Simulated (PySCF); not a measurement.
SeF3, SMILES F[Se+](F)F, charge +1. Heavy atoms are numbered as in [Se+:1]([F:2])([F:3])[F:4].

Geometry optimised at TPSSh-D3(BJ)/def2-SVP. The multiplicity is an assumed one; other spin states were not compared. The isomer is the one that the SMILES or the coordinates give; other isomers of the formula were not compared.

Level of theory: PBE/def2-TZVPD (PySCF).

Atomic charges (e), one atom of each kind:

```tsv
atom	IAO	meta-Löwdin
Se1	1.98	(withheld)
F2	-0.33	(withheld)
```

Complete the blanks. (An estimate is asked for; the answer gives what the named calculation found.)


- Se1, meta-Löwdin: 1.90
- F2, meta-Löwdin: -0.30
